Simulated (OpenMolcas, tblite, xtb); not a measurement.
# How methods differ on C3H3F3O2 (methyl trifluoroacetate)

The species is C3H3F3O2 (11 atoms), meant as a singlet with charge 0. SMILES: `COC(=O)C(F)(F)F`. The shape is that of a GFN2-xTB optimisation. This is one conformer, not always the lowest.

```xyz
11

C     0.9877   -1.3980    0.8075
O     0.0547   -0.3267    0.6541
C    -0.0117    0.2268   -0.5359
O     0.6170   -0.0590   -1.5094
C    -1.0735    1.3688   -0.5062
F    -0.7343    2.3187    0.3729
F    -1.2037    1.9461   -1.6969
F    -2.2748    0.9031   -0.1452
H     0.9234   -1.7009    1.8487
H     1.9943   -1.0554    0.5640
H     0.7209   -2.2235    0.1464
```

Each level gives the dipole moment (D). The values are calculated.

| level | kind | program | value (D) | CPU time |
| --- | --- | --- | --- | --- |
| GFN2-xTB | semi-empirical | tblite | 4.08 | – |
| GFN0-xTB | semi-empirical | xtb | 3.76 | – |
| GFN1-xTB | semi-empirical | tblite | 3.77 | – |
| IPEA1-xTB | semi-empirical | tblite | 3.82 | – |
| HF/ANO-S-MB | Hartree–Fock | OpenMolcas | 2.95 | 2.8 s |
| HF/STO-3G | Hartree–Fock | OpenMolcas | 2.11 | 2 s |
| HF/3-21G | Hartree–Fock | OpenMolcas | 3.46 | 4 s |
| HF/6-31G | Hartree–Fock | OpenMolcas | 3.76 | 4.4 s |
| HF/6-31G* (spherical functions) | Hartree–Fock | OpenMolcas | 3.18 | 15 s |
| HF/6-31G** (spherical functions) | Hartree–Fock | OpenMolcas | 3.19 | 20 s |

The values span 2.11 to 4.08 D. Sets without polarisation functions give poor dipoles. CPU times are rough (shared hosts, several kinds of processor): they show what a rung costs within a factor of a few.

Hardware for the timed runs behind this: one thread of Arm Neoverse V1 or Arm Neoverse V2. The machines were shared with other jobs.
